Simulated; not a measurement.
C₁₀H₆CrF₁₂O₆⁻, that is trans-Cr(H2O)2(hfac)2 with one electron more. Total charge -1; sextet. Geometry PBE-D4/def2-SVP; atoms count from 1.

```xyz
35

Cr   -0.197   -0.230    0.004
O     1.459    1.747    0.479
H     1.693    1.339    1.335
H     0.561    2.100    0.670
O    -2.176   -1.659   -1.014
H    -1.338   -2.046   -1.347
H    -2.175   -0.786   -1.465
O    -1.108    1.022    1.254
C    -1.053    0.974    2.553
C    -1.659    2.195    3.219
F    -2.952    2.387    2.862
F    -0.987    3.328    2.855
F    -1.623    2.137    4.577
C    -0.443   -0.021    3.335
C     0.264   -1.099    2.763
C     0.955   -2.104    3.671
F     2.304   -2.089    3.493
F     0.547   -3.373    3.418
F     0.729   -1.869    4.992
O     0.442   -1.331    1.503
H    -0.488    0.063    4.426
O     0.699   -1.451   -1.280
C     1.043   -1.124   -2.495
C     2.021   -2.096   -3.125
F     1.504   -3.355   -3.187
F     3.173   -2.191   -2.412
F     2.368   -1.751   -4.396
C     0.585   -0.014   -3.226
C    -0.345    0.898   -2.699
C    -0.837    2.057   -3.543
F    -0.604    3.254   -2.945
F    -2.183    1.988   -3.748
F    -0.255    2.104   -4.772
O    -0.883    0.858   -1.511
H     0.958    0.139   -4.245
```

Single mean-field runs in def2-TZVP are fitted with def2-universal-jkfit. The name describes the quintet; other states may take another shape.

**Question.** Estimate the Mulliken populations of the heavy atoms from the PBE0/def2-TZVP orbitals of the program.

**Answer.** 
```csv
atom,charge (e),spin (α − β),d electrons
Cr1,0.60,3.98,4.62
O2,-0.58,0.00,–
O5,-0.58,0.01,–
O8,-0.50,0.02,–
C9,0.23,0.26,–
C10,0.45,0.00,–
F11,-0.16,0.00,–
F12,-0.18,0.01,–
F13,-0.18,0.00,–
C14,-0.42,-0.11,–
C15,0.29,0.25,–
C16,0.44,0.00,–
F17,-0.17,0.01,–
F18,-0.16,0.00,–
F19,-0.18,0.00,–
O20,-0.47,0.02,–
O22,-0.52,0.03,–
C23,0.25,0.30,–
C24,0.44,0.00,–
F25,-0.17,0.01,–
F26,-0.17,0.01,–
F27,-0.18,0.00,–
C28,-0.38,-0.14,–
C29,0.26,0.31,–
C30,0.44,0.00,–
F31,-0.17,0.01,–
F32,-0.18,0.01,–
F33,-0.18,0.00,–
O34,-0.52,0.03,–
```
Mulliken values depend strongly on the basis.

**Question.** Where does the spin sit?

**Answer.** Summed by element: Cr 3.98, O 0.10, H 0.01, C 0.87, F 0.04, of 5 unpaired in all. Largest on single atoms: Cr1 3.98, C29 0.31, C23 0.30.

**Question.** And the Mayer bond orders between heavy atoms (over 0.3)?

**Answer.** Cr1–O8 0.51 (1.99 Å); Cr1–O20 0.56 (1.97 Å); Cr1–O22 0.53 (1.99 Å); Cr1–O34 0.53 (1.99 Å); O8–C9 1.23 (1.30 Å); C9–C10 1.06 (1.52 Å); C9–C14 1.34 (1.41 Å); C10–F11 1.15 (1.36 Å); C10–F12 1.12 (1.37 Å); C10–F13 1.12 (1.36 Å); C14–C15 1.32 (1.41 Å); C15–C16 1.05 (1.52 Å); C15–O20 1.26 (1.29 Å); C16–F17 1.14 (1.36 Å); C16–F18 1.15 (1.36 Å); C16–F19 1.11 (1.36 Å); O22–C23 1.23 (1.30 Å); C23–C24 1.07 (1.52 Å); C23–C28 1.33 (1.41 Å); C24–F25 1.13 (1.36 Å); C24–F26 1.15 (1.36 Å); C24–F27 1.12 (1.36 Å); C28–C29 1.33 (1.41 Å); C29–C30 1.07 (1.52 Å); C29–O34 1.21 (1.30 Å); C30–F31 1.15 (1.36 Å); C30–F32 1.13 (1.36 Å); C30–F33 1.12 (1.36 Å).
